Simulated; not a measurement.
Ag, 47 electrons, occupied as [Ar] 3d10 4s2 4p5 4d10 5s1 6s1 (not the ground configuration). Method: non-relativistic Kohn-Sham, Tao-Mo meta-GGA, spin-polarised, spherical densities, point nucleus; open shells are filled with parallel spins first (spin-orbit coupling, left out, can overturn this in heavy ions); meta-GGA in the generalised Kohn-Sham scheme; relativity is left out, which matters for an element this heavy; computed with a radial shooting solver on a logarithmic mesh with Libxc functionals.

Local quantities along the radius. ELF = 1/(1 + alpha^2) is the electron localisation function; alpha = (tau - tau_W)/tau_unif compares the Pauli kinetic energy density with that of the uniform gas (summed over spins).

```
   r/bohr * ELF (the largest magnitude, 1, reaches the edge; | marks zero)
 0.001473 |                                                      *
 0.002029 |                                                      *
 0.002794 |                                                      *
 0.003848 |                                                      *
 0.005299 |                                                      *
 0.007298 |                                                      *
  0.01005 |                                                      *
  0.01384 |                                                      *
  0.01906 |                                                    *
  0.02625 |                                              *
  0.03614 |                           *
  0.04978 |                *
  0.06855 |                           *
   0.0944 |                                        *
     0.13 |                                  *
   0.1776 |                 *
   0.2446 |                            *
   0.3368 |                                         *
   0.4638 |                           *
   0.6388 |          *
   0.8797 |                                     *
    1.211 |                                     *
    1.668 |                    *
    2.297 |           *
    3.164 |           *
    4.357 |*
        6 |                 *
    8.263 |                                                      *
    11.38 |                                                      *
    15.67 |                                                      *
    21.58 |                                                      *
```

On this mesh the ELF has minima near r = 0.050, 0.18, 0.64, 2.3, 4.4 bohr, which separate the shells, and maxima near 0.094 (0.74), 0.34 (0.77), 1.0 (0.74), 3.2 (0.23).

The calculation behind this took 0.36 s (wall time) on one thread of Arm Neoverse N1. The host was shared, so the time is rough.
